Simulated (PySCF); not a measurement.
Input for PySCF:
```python
from pyscf import gto, scf, dft

mol = gto.Mole()
mol.atom = '''
    Cl   -1.709449   -0.323751    0.003401
    Si   -0.006771    0.592767    0.008574
    Cl    1.716406   -0.284431   -0.009539
    H    -0.023478    2.040367   -0.015683
'''
mol.basis = '6-31g**'
mol.charge = 1
mol.spin = 0
mol.verbose = 4
mol.build()

mf = dft.RKS(mol)
mf.xc = 'pbe0'
mf.disp = 'd3bj'
mf.kernel()
```

What does this run give for the number of basis functions, total energy, HOMO energy, HOMO-LUMO gap, Mulliken (on the basis functions themselves) charges in atom order?


```
Property                                                                                            Value
------------------------------------------------------------------  -------------------------------------
number of basis functions                                                                              59
total energy                                                                                -1209.7622 Eh
HOMO energy                                                                                     -16.14 eV
HOMO-LUMO gap                                                                                     7.08 eV
Mulliken (on the basis functions themselves) charges in atom order  Cl1 0.10, Si2 0.72, Cl3 0.10, H4 0.08
```
